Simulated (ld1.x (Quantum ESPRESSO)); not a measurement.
# Building the PAW potential for Ca (PW91, scalar-relativistic).

ld1.x (Quantum ESPRESSO) 7.5 was run on this input:

```
&input
   title='Ca', zed=20., rel=1, dft='PW91', iswitch=3,
   config='[Ar] 3d0 4s2 4p0',
   nld=3, rlderiv=3.80, eminld=-4.0, emaxld=5.0, deld=0.02
 /
 &inputp
   pseudotype=3, lpaw=.true., tm=.true., lloc=-1, rcloc=2.55,
   nlcc=.true., new_core_ps=.true.,
   which_augfun='PSQ', rmatch_augfun_nc=.true.,
   file_pseudopw='Ca.UPF', file_wfcaegen='ae.wfc', file_wfcncgen='nc.wfc', file_beta='beta', file_chi='chi', file_wfcusgen='us.wfc'
 /
6
4S  1  0   2.00   0.00  2.55  3.50  0.0
4S  1  0   0.00   0.55  2.55  3.50  0.0
3P  2  1   6.00   0.00  1.75  1.90  0.0
4P  3  1   0.00   0.00  1.75  1.90  0.0
3D  3  2   0.00   0.00  3.00  3.50  0.0
3D  3  2   0.00   3.55  3.00  3.50  0.0
 &test
   configts(1)='3p6 3d0 4s2 4p0'
 /
```

Command:

```bash
ld1.x < Ca.in > Ca.out
```

Output (shortened: banner, matrices, multipoles, cross overlaps and the repeated all-electron block are left out):

```
[... start of the log left out ...]
     Expected ecutrho=     142.5247 due to l1=  1   l2=  2

     Estimated PAW energy = -107.450258 Ryd

     ------------------- End of pseudopotential generation -------------------

     Computing logarithmic derivative in   3.80204

       Warning: n=1, l=0 expected 0 nodes, found 1
       Setting wfc to zero for this iteration
       (This warning will only be printed once per wavefunction)

       Zero norm: self consistency problem; state:  3 (l=  0, j=0.0)

       Warning: n=2, l=1 expected 0 nodes, found 1
       Setting wfc to zero for this iteration
       (This warning will only be printed once per wavefunction)

       Zero norm: self consistency problem; state:  3 (l=  0, j=0.0)
       Zero norm: self consistency problem; state:  1 (l=  1, j=0.0)
       Zero norm: self consistency problem; state:  3 (l=  0, j=0.0)
       Zero norm: self consistency problem; state:  1 (l=  1, j=0.0)
       Zero norm: self consistency problem; state:  3 (l=  0, j=0.0)
       Zero norm: self consistency problem; state:  1 (l=  1, j=0.0)
       Zero norm: self consistency problem; state:  3 (l=  0, j=0.0)
       Zero norm: self consistency problem; state:  1 (l=  1, j=0.0)
       Zero norm: self consistency problem; state:  3 (l=  0, j=0.0)

 %%%%%%%%%%%%%%%%%%%%%%%%%%%%%%%%%%%%%%%%%%%%%%%%%%%%%%%%%%%%%%%%%%%%%%%%%%%%%%
     Error in routine run_pseudo (1):
     Errors in PS-KS equation
 %%%%%%%%%%%%%%%%%%%%%%%%%%%%%%%%%%%%%%%%%%%%%%%%%%%%%%%%%%%%%%%%%%%%%%%%%%%%%%

     stopping ...
```

The run stopped because the pseudo-atom solver did not find the valence states with the expected number of nodes, which is the usual sign of a ghost state.

The run took about 0.72 s on one core of a shared server CPU.
